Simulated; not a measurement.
Reactions of CH$_{3}$BO (`BC=O`).

Gas-phase electronic energies from the program, PBE0-D4/def2-TZVP geometries. CCSD(T)/CBS adds triple-zeta CCSD(T) − MP2 to the extrapolated MP2 energy (def2 sets, frozen cores). This one scheme is used for every species. DFT in def2-TZVPP. def2 core potentials past Kr. For Te outer-core shells are correlated without core-valence functions, which leaves a few kJ/mol of doubt a bond. One conformer a species, not always the lowest.

| reaction | PBE0-D4 (kJ/mol) | ωB97X-V (kJ/mol) | CCSD(T)/CBS(def2) (kJ/mol) |
| --- | --- | --- | --- |
| `BC=O` + `COCO` → `COCOC=O` + BH₃ | -35 | -43 | -33 |
| `BC=O` + `FC[SiH]1CC1` → `BC[SiH]1CC1` + `O=CF` | -165 | -154 | -155 |
| `BC=O` + `C=C[SiH2][SiH3]` → `BC(=C)[SiH2][SiH3]` + `C=O` | -28 | -29 | -31 |
| `BC=O` + `[NH2][AlH][OH]` → `B[O][AlH][NH2]` + `C=O` | -145 | -150 | -149 |
| `BC=O` + `CC(=S)[SiH2]O` → `CBC=O` + `O[SiH2]C=S` | -27 | -30 | -30 |
| `BC=O` + `C[Te]C(C)=N` → `B[Te]C` + `CC(=N)C=O` | -109 | -109 | -107 |
| `BC=O` + `C=C(S)Cl` → `BSC(=C)Cl` + `C=O` | -107 | -103 | -107 |
| `BC=O` + `C=C[SiH2]N` → `BN[SiH2]C=C` + `C=O` | -145 | -147 | -150 |
| `BC=O` + NH₃ → `BN` + `C=O` | -150 | -152 | -151 |
| `BC=O` + `C[SiH2]S[SiH](C)Cl` → `BS[SiH](C)Cl` + `C[SiH2]C=O` | -11 | -13 | -12 |

Largest T1 diagnostic: 0.021, for `BC=O`.

Wall-clock times of runs on species here (4 to 15 atoms): PBE0-D4/def2-TZVPP single point (27 runs), 0.35 to 19 s each on 2 to 4 threads, plus one NVIDIA H100 GPU for one of the runs; PBE0-D4/def2-TZVP vibrational analysis (22 runs), 3.5 s to 5.3 min each on 2 to 4 threads. They ran on various AMD EPYC, Arm Neoverse and Intel Xeon processors (where recorded). Some hosts and some GPUs were shared, and the program was a development build.
